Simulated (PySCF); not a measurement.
# Simulated absorption spectrum

Compound: C₅H₈F₂P (charge +1).
Z-matrix (Å and degrees, GFN2-xTB geometry), rows numbered from 1:
```
C 
P   1  1.7996
C   2  1.8252  1  116.96
C   3  1.5432  2  106.63  1   129.58
C   4  1.4961  3  109.13  2   -12.03
F   5  1.3123  4  117.93  3  -171.85
C   5  1.3429  4  117.54  3     8.83
F   7  1.3282  2  120.77  1    51.95
H   1  1.0922  2  109.63  3   -51.69
H   1  1.0934  2  109.19  3  -171.10
H   1  1.0913  2  110.12  3    69.16
H   2  1.3839  1  108.86  3  -128.98
H   3  1.0942  2  108.19  1    10.23
H   3  1.0914  2  111.80  1  -107.71
H   4  1.0939  3  111.48  2   108.11
H   4  1.0929  3  111.58  2  -133.07
```

Level of theory: TDDFT B3LYP/def2-SVPD, vertical, gas phase, core orbitals frozen in the response in PySCF.

Computed states:

| state | E (eV) | f |
| --- | --- | --- |
| S1 | 5.77 | 0.0043 |
| S2 | 6.49 | 0.231 |
| S3 | 6.71 | 0.012 |
| S4 | 7.29 | 0.017 |
| S5 | 7.65 | 0.0038 |
| S6 | 7.66 | 0.033 |
| S7 | 8.00 | 0.015 |
| S8 | 8.17 | 0.024 |

Broadening: Gaussians 0.5 eV wide at half height, area fixed by f = 4.319×10⁻⁹ ∫ε dν̃. The cross-section is σ = 3.8235×10⁻²¹ ε cm², given in Mb (10⁻¹⁸ cm²). The width is an assumption, not a result. The curve ends short of the highest state used, and states not computed would add to its high-energy end.

Question: Give the broadened spectrum and its maxima.

Answer: 
E (eV), σ (Mb) and a bar:
```
     5.02       0.00 
     5.08       0.00 
     5.14       0.01 
     5.20       0.02 
     5.26       0.05 
     5.31       0.09 
     5.37       0.15 
     5.43       0.25 
     5.49       0.38 
     5.55       0.53 
     5.61       0.68 
     5.67       0.83 #
     5.73       0.96 #
     5.79       1.10 #
     5.85       1.34 #
     5.91       1.87 #
     5.97       2.96 ##
     6.03       5.01 ###
     6.08       7.74 #####
     6.14      12.54 ########
     6.20      19.03 ############
     6.26      26.85 ################
     6.32      35.07 #####################
     6.38      42.39 ##########################
     6.44      47.38 #############################
     6.50      49.00 ##############################
     6.56      46.91 #############################
     6.62      41.61 #########################
     6.68      34.24 #####################
     6.74      26.21 ################
     6.80      18.76 ###########
     6.85      13.59 ########
     6.91       8.95 #####
     6.97       5.97 ####
     7.03       4.40 ###
     7.09       3.84 ##
     7.15       3.95 ##
     7.21       4.43 ###
     7.27       5.11 ###
     7.33       5.87 ####
     7.39       6.67 ####
     7.45       7.50 #####
     7.51       8.29 #####
     7.57       8.96 #####
```

Maxima: 191 nm (6.50 eV), ε about 13000, made up of S2 (97%) (ε in L mol⁻¹ cm⁻¹; maxima over ε = 5, shares over 10%). At its high-energy end, 7.57 eV, the curve is still rising (ε about 2300, from S4 and S6).

Question: What would ε be at 6.50 eV, the highest of these maxima, with half the width (0.25 eV)?

Answer: About 24900 L mol⁻¹ cm⁻¹ against 12800, a factor of about 1.9; a lone state at its own centre would give exactly 2.

Question: Coming from long wavelengths, where does ε first pass 100 L mol⁻¹ cm⁻¹?

Answer: At about 226 nm (5.49 eV), 0.28 eV below S1.

Question: On this curve, what absorbance would a 10⁻⁴ mol/L sample give at 222 nm over a 1 cm path?

Answer: 222 nm is 5.585 eV, where ε is about 160 L mol⁻¹ cm⁻¹, so A = ε c l ≈ 0.016 (Beer–Lambert, with the gas-phase spectrum and the assumed width).

One conformer stands for the species.

Time and hardware: the TDDFT B3LYP/def2-SVPD run behind this (16 atoms in its input) took 73 s of wall time on one thread of Arm Neoverse N1, with a peak memory of 0.94 GiB. The host was shared with other jobs.
